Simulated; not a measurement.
Results of a calculation; reference values are marked as such.
Species: the barium ion Ba2+. Configuration: [Kr] 4d9.75 5s2 5p6 6s0.25 (fractional occupations, a model configuration).

Level of theory: Dirac Kohn-Sham, PBE, spin-unpolarised, spherical densities, finite nucleus; open shells fill j = l - 1/2 first; Fermi nuclear charge, rms radius 4.8378 fm (a radial shooting solver on a logarithmic mesh with Libxc functionals).

Energy parts (Ry):
| part | energy |
|---|---|
| total | -16275.2037 |
| kinetic | 17372.9116 |
| electron-nucleus | -39517.6387 |
| Hartree | 6264.9385 |
| exchange-correlation | -395.4151 |

Orbitals (lengths in bohr, moments of r in powers of bohr):
orbital  occ.  eigenvalue (Ry)   <1/r>      <r^2>      <r>
1s1/2       2        -2737.298   60.70  0.0008885  0.02558
2s1/2       2        -433.5455   14.25    0.01415   0.1093
2p1/2       2        -408.4715   14.23    0.01041  0.09193
2p3/2       4        -380.4150   12.99    0.01168  0.09793
3s1/2       2        -92.48161   5.121    0.09730   0.2916
3p1/2       2        -81.95648   5.033    0.09210   0.2815
3p3/2       4        -76.53229   4.724    0.09984   0.2934
3d3/2       4        -58.06673   4.585    0.08258   0.2643
3d5/2       6        -56.91037   4.506    0.08479   0.2681
4s1/2       2        -19.08493   2.105     0.5112   0.6730
4p1/2       2        -15.25391   2.001     0.5506   0.6957
4p3/2       4        -14.11875   1.901     0.5939   0.7227
4d3/2       4         -7.85617   1.677     0.7271   0.7913
4d5/2    5.75         -7.66229   1.652     0.7452   0.8011
5s1/2       2         -3.50176  0.8184      2.937    1.618
5p1/2       2         -2.48728  0.7208      3.732    1.818
5p3/2       4         -2.32575  0.6872      4.050    1.894
6s1/2    0.25         -0.95508  0.3261      17.04    3.910

The highest occupied level is 6s1/2 at -12.995 eV. The density falls to 0.001 e/bohr^3 at r = 3.91 bohr.

Run time: the calculation behind this took 0.12 s of wall time on one thread (processor not recorded).
